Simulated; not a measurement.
Program: an electronic-structure code.

input.yaml

```yaml
crystal:
  periodic: [false, false, false]
  atoms:
    - { symbol: C, position_ang: [0.925892, -2.673846, -0.065386] }
    - { symbol: C, position_ang: [0.942033, -1.142372, -0.064061] }
    - { symbol: C, position_ang: [-0.034604, -0.35284, 0.428885] }
    - { symbol: Si, position_ang: [0.031196, 1.518288, 0.396582] }
    - { symbol: C, position_ang: [-1.498431, 2.219776, -0.462807] }
    - { symbol: F, position_ang: [0.113549, 2.110061, 1.940538] }
    - { symbol: H, position_ang: [0.993355, -3.066198, -1.101098] }
    - { symbol: H, position_ang: [0.0005, -3.061996, 0.398517] }
    - { symbol: H, position_ang: [1.796406, -3.075094, 0.493526] }
    - { symbol: H, position_ang: [1.846252, -0.69091, -0.519901] }
    - { symbol: H, position_ang: [-0.917293, -0.85009, 0.871544] }
    - { symbol: H, position_ang: [1.234428, 1.916873, -0.339359] }
    - { symbol: H, position_ang: [-1.475795, 3.322147, -0.487178] }
    - { symbol: H, position_ang: [-1.551384, 1.862635, -1.504875] }
    - { symbol: H, position_ang: [-2.428003, 1.912766, 0.044374] }
basis:
  gaussian: { orbitals: STO-3G }
hamiltonian:
  xc: pbe
neb:
  order_check: false
  images: 7
  f_tol: 0.05
  max_iterations: 3
  initial_path: idpp
  final_atoms:
    - { symbol: C, position_ang: [0.7208323, -2.56554286, -0.17116796] }
    - { symbol: C, position_ang: [0.19418365, -1.12784644, -0.13555716] }
    - { symbol: C, position_ang: [0.61142522, -0.16830787, 0.71551992] }
    - { symbol: Si, position_ang: [-0.03712748, 1.59059958, 0.75252185] }
    - { symbol: C, position_ang: [-1.09898463, 1.95189244, -0.76557625] }
    - { symbol: F, position_ang: [-0.92157255, 1.82861299, 2.13223958] }
    - { symbol: H, position_ang: [-0.10315083, -3.28902644, -0.00072891] }
    - { symbol: H, position_ang: [1.4945268, -2.72469628, 0.60248037] }
    - { symbol: H, position_ang: [1.16018037, -2.79819056, -1.16326699] }
    - { symbol: H, position_ang: [-0.58609261, -0.90618966, -0.89052104] }
    - { symbol: H, position_ang: [1.39332326, -0.44637494, 1.44660389] }
    - { symbol: H, position_ang: [1.10560817, 2.51042526, 0.77309145] }
    - { symbol: H, position_ang: [-1.47406447, 2.98884058, -0.7499615] }
    - { symbol: H, position_ang: [-0.50943438, 1.82410096, -1.6887511] }
    - { symbol: H, position_ang: [-1.97155181, 1.28090326, -0.82762515] }
  spring: -5.0
```

Run as:

```bash
$ dft run input.yaml --threads 1 --pin off --max-ram 2048MiB --backend cpu --events-out ev --progress --plain --runs-dir out
```

Task: Does this input run?

Result: The program refused the input.

```
Error: invalid value for `neb.spring`: must be finite and > 0; got -5 eV/Å²
```

The PBE/STO-3G path search behind this (15 atoms in its input) lasted 0.02 s of wall time on one thread of Intel Xeon 6975P-C (Granite Rapids). The host was shared, and the program was a development build.
